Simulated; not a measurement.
H$_{4}$Si$_{2}$, triplet, geometry from GFN2-xTB (the spin is typed, not shown lowest). Base run: PBE/def2-SVP.

The input:
Input:
```yaml
crystal:
  periodic: [false, false, false]
  atoms:
    - {symbol: Si, position_ang: [0.01921758, 1.02177692, 0.66747900]}
    - {symbol: H, position_ang: [-0.43006669, 2.36503207, 0.26011259]}
    - {symbol: Si, position_ang: [0.00702078, -0.89416620, -0.51957417]}
    - {symbol: H, position_ang: [0.81894889, -0.88144975, -1.74910277]}
    - {symbol: H, position_ang: [-1.32097621, -1.35750819, -0.95874128]}
    - {symbol: H, position_ang: [0.56475699, -1.91262422, 0.37706385]}
basis:
  gaussian:
    orbitals: def2-SVP
hamiltonian:
  xc: pbe
magnetization: {spin_polarized: true, initial_magnetization: 2}
```

Each row names what was changed in the base input (with any setting that the change needs).

```json
[
 {"change": "base", "ΔE vs base (eV)": "0.00", "<S^2>": "2.004"},
 {"change": "charge = 2; multiplicity = 3", "ΔE vs base (eV)": "25.23", "<S^2>": "2.007"},
 {"change": "charge = 1; multiplicity = 2", "ΔE vs base (eV)": "7.97", "<S^2>": "0.752"},
 {"change": "charge = -1; multiplicity = 2; reference = restricted open-shell", "ΔE vs base (eV)": "-1.12", "<S^2>": "0.750"},
 {"change": "charge = 0; multiplicity = 1", "ΔE vs base (eV)": "(withheld)", "<S^2>": "(withheld)"},
 {"change": "charge = -1; multiplicity = 2", "ΔE vs base (eV)": "-1.15", "<S^2>": "0.754"},
 {"change": "charge = 0; multiplicity = 7", "ΔE vs base (eV)": "(withheld)", "<S^2>": "(withheld)"},
 {"change": "charge = 0; multiplicity = 5", "ΔE vs base (eV)": "(withheld)", "<S^2>": "(withheld)"},
 {"change": "charge = 1; multiplicity = 2; reference = restricted open-shell", "ΔE vs base (eV)": "7.99", "<S^2>": "0.750"},
 {"change": "reference = restricted open-shell", "ΔE vs base (eV)": "0.03", "<S^2>": "2.000"},
 {"change": "charge = 0; multiplicity = 5; reference = restricted open-shell", "ΔE vs base (eV)": "6.56", "<S^2>": "6.000"},
 {"change": "charge = 1; multiplicity = 4", "ΔE vs base (eV)": "11.12", "<S^2>": "3.753"}
]
```

Question: Fill in the missing entries.

Answer: 
- charge = 0; multiplicity = 1, ΔE vs base (eV): 0.29
- charge = 0; multiplicity = 1, <S^2>: 0.000
- charge = 0; multiplicity = 7, ΔE vs base (eV): 14.72
- charge = 0; multiplicity = 7, <S^2>: 12.004
- charge = 0; multiplicity = 5, ΔE vs base (eV): 6.53
- charge = 0; multiplicity = 5, <S^2>: 6.003

All states are at the same geometry, so the differences are vertical. Another spin state of an ion may lie lower. Anions depend strongly on diffuse functions, and one that lies above the neutral species isn't bound at this level. A row whose <S^2> is well above S(S+1) is a mixture of spin states.
